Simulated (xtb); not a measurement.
xtb input:

```bash
xtb mol.xyz --gfn 1 --sp --chrg 0 --uhf 0
```
mol.xyz:
```
3

Sn     0.01114602    -0.00128202     0.95658782
Br     0.97803194     1.68007376    -0.69251525
Br    -0.99395483    -1.67824230    -0.67403877
```

What final total energy does it print?

-10.35564 Eh (GFN1-xTB).
